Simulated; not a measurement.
Computed with an electronic-structure code on PBE0-D4/def2-TZVP structures; ΔE is electronic, products minus reactants. CCSD(T)/CBS is the MP2 limit (def2-TZVPP, def2-QZVPP) plus CCSD(T) − MP2 in def2-TZVPP, frozen cores. Functionals use def2-TZVPP. Elements past krypton have def2 core potentials. For Sn outer-core shells are correlated without core-valence functions, which leaves a few kJ/mol of doubt a bond. Each species was taken in one conformer, which may not be the lowest.

`OB/C=N/CS` + `[OH][SnH3]` → `SC[O][SnH3]` + `N=CBO`  (substitution at a C–N bond)

| level | ΔE (kJ/mol) |
| --- | --- |
| PBE-D4 | 8.9 |
| r2SCAN-D4 | 9.2 |
| ωB97M-V | 7.6 |
| r2SCAN | 9.4 |
| SCS-MP2/def2-TZVPP | 15.5 |
| CCSD/def2-TZVPP | 12.7 |
| HF/def2-QZVPP | 18.7 |
| HF/CBS(def2) | 18.8 |

Question: What does CCSD(T)/CBS give? (An estimate is asked.)

Answer: Computed: +10.3 kJ/mol. The listed levels differ from it by -1.4, -1.1, -2.7, -0.9, 5.2, 2.4, 8.4, 8.5 kJ/mol.

Largest T1 diagnostic among the species: 0.014.

The D4 term adds −5.2 kJ/mol with B3LYP and −2.4 kJ/mol with PBE0; it sums over pairs of atoms, weighted by their polarisabilities, and B3LYP, whose exchange is more repulsive, gets the larger term.

B3LYP here is the variant with VWN-RPA as its local correlation; programs differ in this.

CCSD(T)/CBS has its own doubt, a few kJ/mol and more with outer-core shells, so smaller differences from it don't rank the levels.

Wall-clock times of runs on species here (6 to 12 atoms): PBE-D4/def2-TZVPP single point (4 runs), 0.8 to 3.3 s each on 2 to 4 threads; B97M-V/def2-TZVPP single point (2 runs), 2.5 to 7.5 s each on 2 to 4 threads; PBE0-D4/def2-TZVP relaxation (4 runs), 5.5 to 48 s each on 2 to 4 threads; CCSD(T)/def2-QZVPP single point, 1.9 min on 4 threads. The processor was Arm Neoverse V1. The hosts were shared, and the program was a development build.
